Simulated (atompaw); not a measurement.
Pseudopotential generation for Ag (Z = 47): PAW (atompaw), LDA (PW92), scalar-relativistic.

- Element: silver
- Generator: atompaw 4.2.0.5
- Type: PAW
- Functional: LDA (PW92)
- Relativity: scalar-relativistic
- Frozen core: [Ar] 3d10
- Valence charge: 19
- Reference configuration: 4s2 4p6 4d10 5s0 5p0 (charge +1)
- Partial waves: 4s (bound): rc 1.05 bohr; 5s (bound, empty): rc 1.50 bohr; 4p (bound): rc 1.05 bohr; 5p (bound, empty): rc 1.45 bohr; 4d (bound): rc 1.50 bohr; 4d channel at 2.6 Ry: rc 1.50 bohr
- Local potential: vpsmatchnc scheme with l = 3 at 0.5 Ry, radius 1.50 bohr
- Core correction: smooth core density matched at 0.75 bohr
- Augmentation charge: sinc compensation charge, radius 1.15 bohr; PAW radius 1.50 bohr; waves and projectors: custom polynom vanderbiltortho

Task: Does the generator finish with these settings?

Result: No. atompaw 4.2.0.5 stopped with "atompaw: The overlap operator has at least one negative eigenvalue!": the overlap operator built from these waves and projectors is not positive definite.

Run time: the atompaw run behind this lasted 1.8 s of wall time on one thread (processor not recorded).
